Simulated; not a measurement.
Input:

Input:
```yaml
crystal:
  periodic: [false, false, false]
  atoms:
    - {symbol: Be, position_ang: [-0.00000000, -0.00000000, -0.88442103]}
    - {symbol: O, position_ang: [0.00000000, 0.00000000, 0.44221052]}
basis:
  gaussian:
    orbitals: def2-TZVP
magnetization: {spin_polarized: false}
correlation: {method: mp2, electrons: outside_noble_gas}
relax: {f_tol: 0.003, max_steps: 100}
```

Predict the final energy.

-89.73664 Eh (MP2/def2-TZVP). The basis has 50 functions.
